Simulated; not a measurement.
Q: Valence configurations of neutral darmstadtium (all share [Rn]). All-electron calculation, scalar-relativistic Kohn-Sham, PBE, spin-unpolarised, spherical densities, finite nucleus; Fermi nuclear charge, rms radius 6.05 fm (estimated from 0.836 A^(1/3) + 0.57 fm). Program: a radial shooting solver on a logarithmic mesh with Libxc functionals. Order these by energy: 5f14 6d9 7s0.5 7p0.5; 5f14 6d8 7s1 7p1; 5f14 6d9 7s1; 5f14 6d9 7p1; 5f14 6d8 7s2; 5f13.5 6d10 7s0.5; 5f13 6d10 7s1; 5f13.5 6d9 7s1.5; 5f14 6d9.5 7s0.5; 5f14 6d8.5 7s1.5.

A: From the lowest, in eV above it: 5f14 6d8 7s2 0.000; 5f14 6d8.5 7s1.5 0.975; 5f14 6d9 7s1 2.051; 5f14 6d9.5 7s0.5 3.222; 5f14 6d9 7s0.5 7p0.5 5.684; 5f14 6d8 7s1 7p1 7.857; 5f14 6d9 7p1 9.509; 5f13.5 6d9 7s1.5 26.825; 5f13.5 6d10 7s0.5 28.754; 5f13 6d10 7s1 54.724. A standard periodic table (an extrapolation for this element) lists [Rn] 5f14 6d9 7s1 as the ground configuration; this level of theory puts 5f14 6d8 7s2 lower, by 2.051 eV. The energies are those of spherical spin-averaged densities, not of single terms.

Run times: 10 timed runs behind this took 0.21 to 0.22 s of wall time each (median 0.21 s), on one thread (processor not recorded).
